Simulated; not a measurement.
All-electron atom: the selenium ion Se4+ in [Ar] 3d9 4s2 4p1 (not the ground configuration).

All-electron calculation, Dirac Kohn-Sham, OLYP, spin-unpolarised, spherical densities, finite nucleus; open shells fill j = l - 1/2 first; Fermi nuclear charge, rms radius 4.14 fm. Program: a radial shooting solver on a logarithmic mesh with Libxc functionals.

Energy parts (eV):
total: -65989.341
kinetic: 67581.781
electron-nucleus: -157416.272
Hartree: 26208.176
exchange-correlation: -2363.027

Orbitals (lengths in bohr, moments of r in powers of bohr; <r^-3> diverges for s and p1/2; r(max) is where P^2 peaks; r(90%) holds 90 % of the orbital's charge):
orbital	occ.	eigenvalue (eV)	r(max)	<r^-3>	<r>	r(90%)
1s1/2	2	-12568.07	0.02880	-	0.04409	0.0788
2s1/2	2	-1677.594	0.1645	-	0.1956	0.303
2p1/2	2	-1512.420	0.1296	-	0.1685	0.276
2p3/2	4	-1470.668	0.1327	1177	0.1722	0.281
3s1/2	2	-279.3363	0.5003	-	0.5682	0.845
3p1/2	2	-222.6233	0.4919	-	0.5739	0.875
3p3/2	4	-216.5792	0.5003	172.0	0.5838	0.890
3d3/2	4	-118.7870	0.4439	21.80	0.5990	0.981
3d5/2	5	-117.8245	0.4465	21.14	0.6026	0.987
4s1/2	2	-65.5263	1.385	-	1.540	2.23
4p1/2	1	-51.7014	1.518	-	1.714	2.52
4p3/2	0	-50.9586	1.539	21.30	1.737	2.55
4d3/2	0	-31.3996	1.969	1.854	2.300	3.44
4d5/2	0	-31.3189	1.977	1.809	2.307	3.45
5s1/2	0	-27.9063	3.188	-	3.267	4.56
5p1/2	0	-23.4595	3.501	-	3.580	5.03
5p3/2	0	-23.2376	3.529	6.405	3.607	5.07

The highest occupied level is 4p1/2 at -51.701 eV. Summed over all electrons, <r^2> = 16.11 bohr^2, which gives a Langevin (diamagnetic) susceptibility term of -12.8 x 10^-6 cm^3/mol.

The run behind this took 0.14 s of wall time on one thread (processor not recorded).
